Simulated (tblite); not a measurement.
Parent: `[CH3:1][CH2:2][Si@:3]([CH3:4])([OH:5])[SiH2:6][NH2:7]` with C1–C2–Si3–C4 -69°, C2–Si3–O5–H 166°, C2–Si3–Si6–N7 16°, Si3–Si6–N7–H -176° and 46°, C3H13NOSi2.

Structures optimised with GFN2-xTB, isolated species. One conformer each, not checked by frequencies here.

```
coordinate of the parent    value
                   C1–C2  1.523 Å
                  C2–Si3  1.909 Å
                  Si3–C4  1.912 Å
                  Si3–O5  1.646 Å
                 Si3–Si6  2.309 Å
                  Si6–N7  1.727 Å
               C1–C2–Si3   112.7°
               C2–Si3–C4   109.4°
               C2–Si3–O5   101.4°
              C2–Si3–Si6   114.6°
               C4–Si3–O5   108.9°
              C4–Si3–Si6   110.3°
              O5–Si3–Si6   111.9°
              Si3–Si6–N7   107.5°
```

Problem. How does the shared frame change in `[CH2:1]=[CH:2][C@@H:3]([CH3:4])[Si@:5]([CH3:6])([OH:7])[SiH2:8][NH2:9]` with C1–C2–C3–C4 -11°, C2–C3–Si5–C6 177°, C3–Si5–O7–H 172°, C3–Si5–Si8–N9 -6°, Si5–Si8–N9–H 46° and -176°, C5H15NOSi2? Atoms pair as C1 = C4, C2 = C3, Si3 = Si5, C4 = C6, O5 = O7, Si6 = Si8, N7 = N9 (parent first).

Solution. 
```
    parent    relative  value in the relative  change
     C1–C2       C4–C3                1.524 Å  +0.001
    C2–Si3      C3–Si5                1.931 Å  +0.022
    Si3–C4      Si5–C6                1.911 Å  -0.001
    Si3–O5      Si5–O7                1.645 Å  -0.001
   Si3–Si6     Si5–Si8                2.307 Å  -0.002
    Si6–N7      Si8–N9                1.722 Å  -0.005
 C1–C2–Si3   C4–C3–Si5                 111.2°    -1.5
 C2–Si3–C4   C3–Si5–C6                 108.5°    -0.9
 C2–Si3–O5   C3–Si5–O7                 100.7°    -0.7
C2–Si3–Si6  C3–Si5–Si8                 115.3°    +0.7
 C4–Si3–O5   C6–Si5–O7                 108.6°    -0.3
C4–Si3–Si6  C6–Si5–Si8                 111.4°    +1.1
O5–Si3–Si6  O7–Si5–Si8                 111.7°    -0.2
Si3–Si6–N7  Si5–Si8–N9                 107.7°    +0.2
```

Of the parent's bonds, C2–Si3 changes most (+0.022 Å). Bonds of the relative outside the shared frame: C1=C2 1.323, C2–C3 1.488 Å. Point group C1 → C1.

All values are computed, not measured.

Timing: of two timed runs behind this (GFN2-xTB geometry optimisation; inputs of 20 to 24 atoms), the shorter needed 3 s of wall time and the longer 5 s, on one thread of Arm Neoverse N1. The hosts were shared with other jobs, which can slow a run.
